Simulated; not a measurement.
A search over several starts for the lowest SCF solution of C3H10Ti⁺, that is TiHMe3 with one electron fewer at the given spin, in a small basis.

```yaml
crystal:
  periodic: [false, false, false]
  atoms:
    - {symbol: Ti, position_ang: [0.016584, 0.002472, 0.482011]}
    - {symbol: H, position_ang: [0.043246, 0.034746, 2.195121]}
    - {symbol: C, position_ang: [1.938768, 0.068057, -0.198648]}
    - {symbol: H, position_ang: [2.543558, 0.317807, 0.694848]}
    - {symbol: H, position_ang: [2.090256, 0.845295, -0.966432]}
    - {symbol: H, position_ang: [2.262975, -0.910774, -0.591112]}
    - {symbol: C, position_ang: [-1.025329, 1.634398, -0.167700]}
    - {symbol: H, position_ang: [-1.746943, 1.872773, 0.636354]}
    - {symbol: H, position_ang: [-1.575728, 1.439645, -1.103536]}
    - {symbol: H, position_ang: [-0.346643, 2.492973, -0.309335]}
    - {symbol: C, position_ang: [-0.919502, -1.709533, -0.113936]}
    - {symbol: H, position_ang: [-1.948478, -1.499362, -0.452461]}
    - {symbol: H, position_ang: [-0.960966, -2.337042, 0.797530]}
    - {symbol: H, position_ang: [-0.371789, -2.251443, -0.902724]}
basis:
  gaussian: {orbitals: def2-SVP}
total_charge: 1
magnetization: {spin_polarized: true, initial_magnetization: 1}
hamiltonian: {xc: pbe0, dispersion: d4}
output: {orbitals: {seedname: orbitals}}
```

```sh
$ dft run in.yaml --threads 4 --pin off --events-out ev --progress --plain --max-ram 3916MiB
```

It prints (some lines left out):

```
Functional definition: PBE0
1313 factors; integrals over basis functions are off by at most 1.4e-3 eV
mean field evaluation 1: about -26337.3036 eV, gradient 7.0e1 eV
mean field evaluation 2: about -25956.0311 eV, gradient 2.8e2 eV
mean field evaluation 4: about -26355.1173 eV, gradient 3.8e1 eV
mean field evaluation 8: about -26362.9570 eV, gradient 1.7e0 eV
mean field evaluation 16: about -26363.2385 eV, gradient 3.8e-1 eV
mean field evaluation 32: about -26363.2988 eV, gradient 7.1e-6 eV
mean field evaluation 64: about -26363.2901 eV, gradient 2.9e-2 eV
mean field evaluation 96: about -26363.2564 eV, gradient 3.1e-1 eV
mean field -26363.29942224 eV, -968.8333840813 hartree, gradient 3.2e-6 eV, S^2 0.770558; 12 other end points of the search recorded, 0 dependent functions left out
reference -26363.29946600 eV, -968.8333856895 hartree; 25, 24 occupied and 98, 99 virtual orbitals, 1313 factors
Total energy: -26363.48791822 eV, -968.8403111807 hartree
```

Run time 24 s (4 threads of Arm Neoverse V1 on a shared host).

Other converged states that the search met: 0.01 eV higher (⟨S²⟩ = 0.77).
